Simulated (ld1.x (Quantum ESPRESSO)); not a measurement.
# europium: ultrasoft pseudisation with PBEsol, scalar-relativistic reference atom.

```json
{
  "Element": "europium (Eu)",
  "Generator": "ld1.x (Quantum ESPRESSO) 7.5",
  "Type": "ultrasoft",
  "Functional": "PBEsol",
  "Relativity": "scalar-relativistic",
  "Frozen core": "[Kr] 4d10",
  "Valence charge": "17",
  "Reference configuration": "4f7 5s2 5p6 5d0 6s0 6p0 (charge +2)",
  "Partial waves": "5s (bound): rcut 1.75, rcutus 1.95 bohr; 6s (bound, empty): rcut 1.75, rcutus 1.95 bohr; 5p (bound): rcut 2.25, rcutus 2.45 bohr; 6p (bound, empty): rcut 2.25, rcutus 2.45 bohr; 5d (bound, empty): rcut 2.85, rcutus 3.45 bohr; 5d channel at 0.45 Ry: rcut 2.85, rcutus 3.45 bohr; 4f (bound): rcut 1.20, rcutus 1.55 bohr; 4f channel at 2.4 Ry: rcut 1.20, rcutus 1.55 bohr",
  "Local potential": "all-electron potential smoothed inside 2.35 bohr (lloc = -1)",
  "Core correction": "a·sin(br)/r model core inside 0.75 bohr",
  "Augmentation charge": "PSQ, radius 0.90 bohr"
}
```

All-electron outer shells of the reference configuration (PBEsol, scalar-relativistic, ld1.x):

```tsv
shell	level (eV)	outermost node (bohr)	outermost maximum (bohr)
4p	-271.41	0.30	0.55
4d	-148.12	0.27	0.57
5s	-58.27	0.67	1.23
5p	-37.29	0.72	1.41
4f	-16.18	–	0.60
6s	-13.79	1.64	3.18
5d	-13.56	0.82	2.00
6p	-9.74	1.95	3.88
```

(1) Is the overlap operator S = 1 + Σ q|β⟩⟨β| positive definite (Bessel basis up to 400 Ry)?

(2) Tests: 4f7 5s2 5p6 5d0 6s2 6p0; 4f7 5s2 5p6 5d0 6s1 6p0; 4f6 5s2 5p6 5d0 6s0 6p0; 4f6 5s2 5p6 5d1 6s2 6p0; 4f7 5s2 5p6 5d0.5 6s1.5 6p0; 4f7 5s2 5p6 5d1 6s1 6p0; 4f8 5s2 5p6 5d0 6s0 6p0. Which has the largest error in its energy relative to the reference configuration, and how large is it?

## Answers

(1) No: its lowest eigenvalue is -1.048, in the p channel, so the generalised eigenproblem breaks down once the basis is large enough.

(2) 4f6 5s2 5p6 5d1 6s2 6p0, with -383 meV (all-electron minus pseudo) on -13.75 eV.

The ghost test of this file was not conclusive. Its overlap operator is not positive definite in a basis up to 400 Ry (lowest eigenvalue s -0.04, p -1.05), so the file is unfit for use: the generalised eigenproblem breaks down once the basis is large enough, and its test numbers describe a broken file.

Timing: the calculation behind this took 2.5 s on one thread (processor not recorded).
